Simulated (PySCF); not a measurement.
CBrF2, charge +1, singlet, geometry from GFN2-xTB (a state made from the parent by changing its charge). Base run: PySCF with PBE0/def2-SV(P).

Geometry (Å):
```xyz
4

F     -1.5570    -1.0121     0.0737
C     -0.8502     0.0271     0.0064
F     -1.4908     1.1053    -0.0984
Br     0.9295    -0.0286     0.0052
```
Charge +1, spin multiplicity 1.
All else is at PySCF's defaults.

Each row names what was changed in the base input (with any setting that the change needs).

```
change                                                                                   basis functions       E (Eh)  HOMO (eV)  HOMO-LUMO gap (eV)
---------------------------------------------------------------------------------------  ---------------  -----------  ---------  ------------------
base                                                                                                  74  -2810.54277     -16.49                6.27
basis = x2c-TZVPall; relativity = spin-free X2C                                                      141  -2843.45911     -16.37                6.34
basis = cc-pVDZ-DK; relativity = none                                                                 69  -2791.35280     -16.44                6.36
basis = jorge-DZP-DKH; relativity = none                                                              88  -2803.39318     -16.59                6.35
basis = cc-pVDZ-DK; relativity = spin-free X2C; nucleus = Gaussian (with nucmod='G')                  69  -2843.23781     -16.37                6.35
basis = cc-pVDZ-DK; relativity = spin-free X2C                                                        69  -2843.25610     -16.37                6.35
basis = jorge-DZP-DKH; relativity = spin-free X2C                                                     88  -2843.26247     -16.51                6.34
basis = jorge-DZP-DKH; relativity = spin-free X2C; nucleus = Gaussian (with nucmod='G')               88  -2843.24385     -16.51                6.34
basis = x2c-TZVPall; relativity = spin-free X2C; nucleus = Gaussian (with nucmod='G')                141  -2843.44136     -16.37                6.34
basis = x2c-TZVPall; relativity = none                                                               141  -2795.20947     -16.44                6.35
```

Totals shift with the method and basis; they matter in differences.

Basis sets contracted for a relativistic Hamiltonian are a mismatch without it, so the rows without relativity aren't non-relativistic limits. No row has spin-orbit coupling; sets with core potentials leave out the core electrons.
